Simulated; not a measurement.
Consider the formal exchange of groups at a C–C bond: `CC#CC(F)F` + `BO` → `CC#CBO` + difluoromethane.

Gas-phase electronic energies from the program, PBE0-D4/def2-TZVP geometries. CBS: MP2 limit from def2 TZ/QZ plus the TZ coupled-cluster correction, frozen cores. This one scheme is used for every species. DFT in def2-TZVPP. Each species was taken in one conformer, which may not be the lowest.

`CC#CC(F)F`:

Cartesian coordinates in Å:
```
C -0.253 -0.193 -2.048
C -0.083 -0.047 -0.618
C 0.066 0.059 0.568
C 0.222 0.239 2.002
F -0.404 -0.754 2.684
F 1.534 0.202 2.353
H -0.900 0.593 -2.446
H -0.703 -1.159 -2.286
H 0.711 -0.131 -2.558
H -0.189 1.193 2.348
```

`BO`:

Z-matrix (Å, degrees):
```
B
O 1 1.348
H 1 1.196 2 116.8
H 1 1.202 2 120.7 3 -180.0
H 2 0.961 1 113.5 3 180.0
```

`CC#CBO`:

```xyz
10

C    -2.183    0.139   -0.560
C    -0.793    0.083   -0.161
C     0.370    0.031    0.166
B     1.811    0.017    0.636
O     2.718   -0.739   -0.029
H    -2.449    1.150   -0.881
H    -2.835   -0.126    0.276
H    -2.388   -0.547   -1.386
H     2.151    0.667    1.587
H     3.597   -0.676    0.351
```

`FCF`:

```xyz
5

F     0.175    1.295   -0.091
C     0.054   -0.049   -0.011
F    -1.225   -0.350    0.304
H     0.288   -0.482   -0.988
H     0.708   -0.414    0.786
```

(1) Is it downhill or uphill in electronic energy at CCSD(T)/CBS, and by how much? (An estimate is asked.)

(2) What do these levels give: BHLYP-D4, r2SCANh, BHLYP, RPA@PBE/def2-TZVPP, MP2/def2-SVP, SCS-MP2/def2-TZVPP? (Estimate.)

Largest T1 diagnostic among the species: 0.014.

Results:

(1) The program gave: Downhill: ΔE = -19.6 kcal/mol.

(2) The program gave: BHLYP-D4 -19.8, r2SCANh -19.9, BHLYP -19.8, RPA@PBE/def2-TZVPP -18.5, MP2/def2-SVP -17.9, SCS-MP2/def2-TZVPP -19.2 kcal/mol.

At CCSD(T), def2-SVP lies +2.1 kcal/mol from the extrapolated value and def2-TZVPP +0.4 kcal/mol. Leaving LDA and LC-ωPBE aside and taking each functional with its dispersion term where it has one, the values, not all of them listed here, spread over 2.1 kcal/mol, from B97M-V to ωB97X-V. LDA lies +1.2 kcal/mol from PBE without D4.

Wall-clock times of runs on species here (5 to 10 atoms): PBE0-D4/def2-TZVPP single point (4 runs), 0.45 to 2.7 s each; CCSD(T)/def2-SVP single point (4 runs), 0.3 to 7.5 s each; LC-wPBE/def2-TZVPP single point (2 runs), 1.3 to 2.8 s each; B97M-V/def2-TZVPP single point (4 runs), 1.3 to 7.5 s each; PBE0-D4/def2-TZVP relaxation (4 runs), 2.4 to 23 s each; PBE0-D4/def2-TZVP vibrational analysis (4 runs), 7 s to 2.6 min each. They ran on 2 to 4 threads of AMD EPYC 7R43 or AMD EPYC 9R45 (where recorded). Some hosts were shared, so the times are rough. The program was a development build.
